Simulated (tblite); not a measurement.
C9H6N (doublet state).
SMILES with atom numbers: `[CH2:1]=[C:2][C:3]1=[CH:4][C@@H:5]2[C:6]([C:7]#[N:8])=[CH:9][C@H:10]12` (hydrogens: H11, H12 on C1; H13 on C4; H14 on C5; H15 on C9; H16 on C10)

Computed values, GFN2-xTB/tblite, gas phase, harmonic and unscaled. The method is semi-empirical: single wavenumbers can be off by several per cent or more. Open shells enter through the occupations alone, without spin polarisation, and single modes of such species can be off by tens of per cent.

Harmonic wavenumbers (cm⁻¹): 62.4, 101.2, 143.9, 165.4, 237.2, 316.1, 355.5, 438.4, 456.5, 512.3, 543.4, 561.0, 583.0, 640.1, 665.4, 792.8, 852.3, 899.2, 923.0, 926.8, 937.0, 996.7, 1003.7, 1084.5, 1088.3, 1109.1, 1124.4, 1163.5, 1179.2, 1209.9, 1218.7, 1341.4, 1454.7, 1640.9, 1972.3, 2344.1, 3010.3, 3011.4, 3027.5, 3033.4, 3132.4, 3158.6.

A = 3952, B = 741.4, C = 731.3 MHz; mass 128.050 u (most abundant isotopes); point group C1, symmetry number 1; spin multiplicity 2.

Q: What is the zero-point energy?

A: ½Σν̃ = 24709 cm⁻¹ = 295.58 kJ/mol.

Q: Entropy at 298.15 K, 1 bar (ideal gas, RRHO, classical rotation)?

A: Translation 169.37, rotation 122.99, vibration 98.00, spin (R ln 2) 5.76: S = 396.1 J/(mol K).

Q: And Cp and H(298.15 K) − H(0)?

A: Cp = 150.20 J/(mol K), of which vibrations give 116.95 (their classical limit is 42 R = 349.2); H(298.15 K) − H(0) = 26.30 kJ/mol without the zero-point energy, 16.38 from vibrations.

Q: What must be added to the electronic energy to get the Gibbs energy at 298.15 K and 1 bar?

A: ZPE + [H(298.15 K) − H(0)] − T·S = 295.58 + 26.30 − 118.11 = 203.77 kJ/mol.

Q: How do the functions run with temperature in this model?

A: 
```csv
T (K),S (J/(mol K)),Cp (J/(mol K)),H − H(0) (kJ/mol),G − H(0) (kJ/mol),ln q(vib)
50,246.3,48.5,1.93,-10.38,0.26
100,286.0,67.9,4.85,-23.75,1.08
373.15,433.1,179.5,38.68,-122.92,6.86
500,491.5,219.5,64.12,-181.61,9.76
750,591.2,270.9,126.02,-317.35,15.34
1000,673.7,302.3,197.96,-475.77,20.52
```

q(vib) and H(0) count from the zero-point level.

Q: Which modes carry the vibrational entropy at 298.15 K?

A: 62.4 cm⁻¹: 18.33; 101.2 cm⁻¹: 14.36; 143.9 cm⁻¹: 11.51; 165.4 cm⁻¹: 10.41; 237.2 cm⁻¹: 7.63; 316.1 cm⁻¹: 5.57 J/(mol K); the other 36 give 30.21 together.

Hindered rotation and anharmonicity are outside this model. The structure is chiral; the term R ln 2 for an equal mix with its mirror image is left out.

Time: 0.56 s of wall time. Hardware: Arm Neoverse V1, one thread, on a shared host. The figure is for the frequency step alone.
